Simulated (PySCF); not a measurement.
The PySCF input:
```python
from pyscf import gto, scf, dft, solvent

mol = gto.Mole()
mol.atom = '''
    C    -0.00129317   -0.00275161    0.32081465
    C     0.00476049   -0.75084329   -0.93743343
    C     0.00274446    0.76681235   -0.92442470
    C    -0.00656195   -0.01396254    1.62791476
    H    -0.89706014   -1.26329903   -1.24208508
    H     0.91033734   -1.26096073   -1.23477960
    H     0.90695617    1.28435584   -1.21296218
    H    -0.90044131    1.28201754   -1.22026766
    H    -0.00762667   -0.93636207    2.18656861
    H    -0.01006437    0.89871900    2.20229818
'''
mol.basis = '6-31g*'
mol.verbose = 4
mol.build()

mf = dft.RKS(mol)
mf.xc = 'm062x'
mf = mf.ddCOSMO()
mf.with_solvent.eps = 4.7113
mf.kernel()
```

Estimate the Mulliken (on the basis functions themselves) charges in atom order that M062X/6-31G*, ddCOSMO(chloroform) (PySCF) returns for this input.

C1 0.16, C2 -0.40, C3 -0.40, C4 -0.48, H5 0.19, H6 0.19, H7 0.19, H8 0.19, H9 0.17, H10 0.17

Predict the number of basis functions from M062X/6-31G*, ddCOSMO(chloroform).

68

Give the HOMO-LUMO gap at the level M062X/6-31G*, ddCOSMO(chloroform).

10.09 eV
